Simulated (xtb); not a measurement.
F$_{3}$In, triplet, geometry from GFN2-xTB (such geometries of metal compounds can be far from the true shape) (a higher spin typed on purpose: for a closed-shell molecule this is an excited state).

Here is a job for xtb.
```
$ xtb mol.xyz --gfn 1 --uhf 2 --etemp 3000 --json

# file mol.xyz
4

In    -0.00000000    -0.00000000    -0.00000000
F     -1.99079778    -1.21099599     0.03539377
F      0.01794243     2.18957193    -0.79780488
F      1.97285535    -0.97857595     0.76241111
```

What does this run give for the dipole moment, partial charges in atom order, total energy (a free energy at this electronic temperature)?


```
Quantity                                                                                     Result
-----------------------------------------------------------  --------------------------------------
dipole moment                                                                                0.00 D
partial charges in atom order                                In1 0.67, F2 -0.22, F3 -0.22, F4 -0.22
total energy (a free energy at this electronic temperature)                             -16.8892 Eh
```
